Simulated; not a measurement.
Reaction (cleavage of the Si–Si bond): `OCO[SiH2][SiH3]` + `[OH][GaH][OH]` → `[OH][GaH][O][SiH3]` + `OCO[SiH3]`

Gas-phase electronic energies from the program, PBE0-D4/def2-TZVP geometries. CBS: MP2 limit from def2 TZ/QZ plus the TZ coupled-cluster correction, frozen cores. DFT in def2-TZVPP. HSE06 is defined as in plane-wave codes. For Ga outer-core shells are correlated without core-valence functions, which leaves a few kJ/mol of doubt a bond. Scalar relativity is left out up to krypton. One conformer a species, not always the lowest.

`OCO[SiH2][SiH3]`:

Z-matrix (Å, degrees):
```
C
O 1 1.405
O 1 1.381 2 110.1
H 1 1.101 2 108.8 3 122.7
H 1 1.096 2 110.9 3 -117.1
Si 2 1.651 1 124.5 3 171.8
H 3 0.962 1 108.3 2 61.2
Si 6 2.349 2 112.5 1 -61.9
H 6 1.484 2 105.6 1 177.0
H 6 1.494 2 110.4 1 59.5
H 8 1.489 6 109.0 2 180.0
H 8 1.489 6 110.9 2 60.9
H 8 1.487 6 111.2 2 -59.9
```

`[OH][GaH][OH]`:

```xyz
6

O     0.553    0.308   -1.273
Ga    0.128   -0.357    0.329
O    -1.226    0.508    1.088
H     1.280   -0.134   -1.714
H     0.824   -1.549    1.027
H    -1.559    1.224    0.542
```

`[OH][GaH][O][SiH3]`:

```xyz
9

O    -1.299    1.642    1.049
Ga   -1.442   -0.125    0.920
O    -0.161   -0.942   -0.015
Si    1.183   -0.519   -0.832
H    -0.533    2.003    0.596
H    -2.587   -0.926    1.563
H     1.383    0.963   -0.802
H     2.380   -1.158   -0.225
H     1.075   -0.939   -2.254
```

`OCO[SiH3]`:

```xyz
10

O    -0.090    2.300   -0.170
C    -0.495    0.981   -0.215
O     0.554    0.138    0.192
Si    0.411   -1.489    0.387
H     0.648    2.410   -0.778
H    -0.815    0.688   -1.228
H    -1.345    0.900    0.472
H     1.736   -1.973    0.835
H    -0.632   -1.809    1.400
H     0.029   -2.147   -0.894
```

CCSD(T)/CBS gives -107.1 kJ/mol.

Problem. Another level gave -78.8 kJ/mol. Which?
A. PBE-D4/def2-TZVPP
B. HSE06/def2-TZVPP
C. BLYP-D4/def2-TZVPP
D. r2SCAN0/def2-TZVPP

Solution. A. PBE-D4 -78.8, HSE06 -89.5, r2SCAN0 -104.8, BLYP-D4 -99.0 kJ/mol.

Largest T1 diagnostic among the species: 0.015.

From BLYP to BHLYP (50 % exact exchange), in def2-TZVPP and without D4, ΔE moves by −20.8 kJ/mol. Leaving LDA and LC-ωPBE aside and taking each functional with its dispersion term where it has one, the values, not all of them listed here, spread over 40.8 kJ/mol, from BHLYP-D4 to PBE-D4.

CCSD(T)/CBS has its own doubt, a few kJ/mol and more with outer-core shells, so smaller differences from it don't rank the levels.

Wall-clock times of runs on species here (6 to 13 atoms): BLYP-D4/def2-TZVPP single point (4 runs), 0.9 to 2.8 s each; PBE-D4/def2-TZVPP single point (4 runs), 1 to 3.3 s each; PBE0-D4/def2-TZVPP single point (4 runs), 1.1 to 4.1 s each; BHLYP-D4/def2-TZVPP single point (4 runs), 1.1 to 4.3 s each; CCSD(T)/def2-TZVPP single point (4 runs), 15 s to 4.8 min each; PBE0-D4/def2-TZVP vibrational analysis (4 runs), 31 s to 3.8 min each. They ran on 2 to 4 threads of Arm Neoverse V1 or Intel Xeon 6975P-C. The hosts were shared, so the times are rough. The program was a development build.
